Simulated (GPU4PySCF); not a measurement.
GPU4PySCF input for Si(Ph)(OMe)3 (C₉H₁₄O₃Si), SMILES CO[Si](OC)(OC)c1ccccc1, TDA-M06-2X/def2-SVPD. Geometry optimised at ωB97X-D3(BJ)/def2-TZVP. The isomer is the one that the SMILES or the coordinates give; other isomers of the formula were not compared. Other conformers were not sampled.

```python
import numpy as np
import cupy as cp
from pyscf import gto, lo
from gpu4pyscf import dft

mol = gto.M(
    atom='''
    C    -0.91324193    1.18342688    2.51929613
    O    -1.35317364    1.29802182    1.17639266
    Si   -0.93498583    0.18780265    0.05134064
    O    -1.52898574   -1.29800980    0.41355018
    C    -2.91812576   -1.52175807    0.59670961
    O    -1.59332631    0.78832627   -1.31922659
    C    -1.40426235    0.14724294   -2.56935047
    C     0.90006083   -0.02915117   -0.08166528
    C     1.52460131   -1.26248389    0.11496974
    C     2.90480311   -1.38669790    0.00757036
    C     3.68021718   -0.27545203   -0.29882106
    C     3.07502016    0.96044862   -0.49791922
    C     1.69595405    1.07912818   -0.38942951
    H     0.18045501    1.19660763    2.57909934
    H    -1.30811104    2.03316212    3.07851341
    H    -1.27712285    0.25775160    2.97907050
    H    -3.30866008   -0.91718051    1.42182128
    H    -3.06607487   -2.57768242    0.82907474
    H    -3.47938319   -1.27476624   -0.31039635
    H    -1.82841387   -0.86305276   -2.56542017
    H    -1.91096849    0.73896621   -3.33338867
    H    -0.34062159    0.07834243   -2.82187144
    H     0.91992981   -2.13067887    0.35429450
    H     3.37628216   -2.35140452    0.16291604
    H     4.75769118   -0.37170946   -0.38283209
    H     3.67875801    1.82945136   -0.73713677
    H     1.22976698    2.04802899   -0.54640507
    ''',
    basis='def2-SVPD',
    charge=0,
    spin=0,
    max_memory=12000,
    verbose=3,
)
mf = dft.RKS(mol, xc='m06-2x').density_fit(auxbasis='def2-universal-jkfit')
mf.cphf_grids.atom_grid, mf.cphf_grids.prune = (75, 302), None
mf.grids.atom_grid = (75, 302)
mf.conv_tol = 1e-9
mf.max_cycle = 100
mf.kernel()
td = mf.TDA()
td.singlet = True
td.nstates = 12
td.conv_tol = 1e-4
td.positive_eig_threshold = 1e-6
td.max_memory = 500
td.kernel(x0=td.init_guess(mf, 17))
tt = mf.TDA()
tt.singlet = False
tt.nstates = 4
tt.conv_tol = 1e-4
tt.positive_eig_threshold = 1e-6
tt.max_memory = 500
tt.kernel(x0=tt.init_guess(mf, 9))
nocc = mol.nelectron // 2
for name, t in (('singlet', td), ('triplet (TDA)', tt)):
    for e, f, (x, y) in zip(cp.asnumpy(t.e), t.oscillator_strength(), t.xy):
        w = 2 * cp.asnumpy(x)**2
        i, a = np.unravel_index(w.argmax(), w.shape)
        print(f'{name} {e * 27.211386245988:8.4f} eV  f = {f:.4f}  leading pair {i + 1} -> {nocc + a + 1} ({w[i, a]:.2f})')
```

Log of the run:

```
converged SCF energy = -865.9178636251
Overwritten attributes  positive_eig_threshold  of <class 'gpu4pyscf.tdscf.rks.TDA'>
Excitation energies (eV)
[5.5582996  6.4687216  6.62008606 6.94703157 7.08288073 7.1622172
 7.45817276 7.46798506 7.5190815  7.67338465 7.74232723 7.84712907]
Excitation energies (eV)
[4.51126968 4.87108875 4.95635263 5.34211389]
singlet   5.5583 eV  f = 0.0037  leading pair 53 -> 54 (0.56)
singlet   6.4687 eV  f = 0.0480  leading pair 52 -> 54 (0.62)
singlet   6.6201 eV  f = 0.0153  leading pair 51 -> 54 (0.83)
singlet   6.9470 eV  f = 0.0003  leading pair 51 -> 55 (0.78)
singlet   7.0829 eV  f = 0.0000  leading pair 53 -> 56 (0.73)
singlet   7.1622 eV  f = 0.0000  leading pair 52 -> 56 (0.75)
singlet   7.4582 eV  f = 0.0006  leading pair 45 -> 54 (0.63)
singlet   7.4680 eV  f = 0.9332  leading pair 53 -> 55 (0.43)
singlet   7.5191 eV  f = 0.6065  leading pair 52 -> 55 (0.50)
singlet   7.6734 eV  f = 0.3544  leading pair 50 -> 54 (0.66)
singlet   7.7423 eV  f = 0.0298  leading pair 45 -> 55 (0.49)
singlet   7.8471 eV  f = 0.0226  leading pair 52 -> 57 (0.17)
triplet (TDA)   4.5113 eV  f = 0.0000  leading pair 52 -> 54 (0.66)
triplet (TDA)   4.8711 eV  f = 0.0000  leading pair 53 -> 54 (0.85)
triplet (TDA)   4.9564 eV  f = 0.0000  leading pair 53 -> 55 (0.68)
triplet (TDA)   5.3421 eV  f = 0.0000  leading pair 52 -> 55 (0.85)
```

The run converged.
